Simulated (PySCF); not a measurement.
AlI2 (SMILES [I][Al+][I]), charge +1, singlet, at a GFN2-xTB geometry (such geometries of metal compounds can be far from the true shape) (core potentials on I); PBE0/def2-SVP, IEF-PCM(water) in PySCF.

A correct input:

PySCF was given this input:
```python
from pyscf import gto, scf, dft, solvent

mol = gto.M(
    atom='''
Al    0.00000000    0.00000000    0.00000000
I    -0.00000000   -0.00000000   -2.47380836
I     0.00000000    0.00000000    2.47380836
''',
    basis='def2-svp',
    ecp={'I': 'def2-svp'},
    charge=1,
    verbose=4,
)

mf = dft.RKS(mol)
mf.xc = 'pbe0'
mf = mf.PCM()
mf.with_solvent.method = 'IEF-PCM'
mf.with_solvent.eps = 78.3553
mf.kernel()
```

It converges to -837.57876 Eh.

Edit:
```diff
 mf = mf.PCM()
-mf.with_solvent.method = 'IEF-PCM'
+mf.with_solvent.method = 'IEFPCM-SMD'
 mf.with_solvent.eps = 78.3553
```

Question: What does the program do after this edit?

Answer: The model's name is misspelt. The program stops before any SCF cycle: `RuntimeError: Unknown implicit solvent model: IEFPCM-SMD`.

Edit:
```diff
 mf.with_solvent.method = 'IEF-PCM'
-mf.with_solvent.eps = 78.3553
+mf.with_solvent.eps = 'water'
 mf.kernel()
```

Question: Predict the outcome of the edited job.

Answer: Eps was given the solvent's name. The program stops before any SCF cycle: `TypeError: unsupported operand type(s) for -: 'str' and 'float'`.
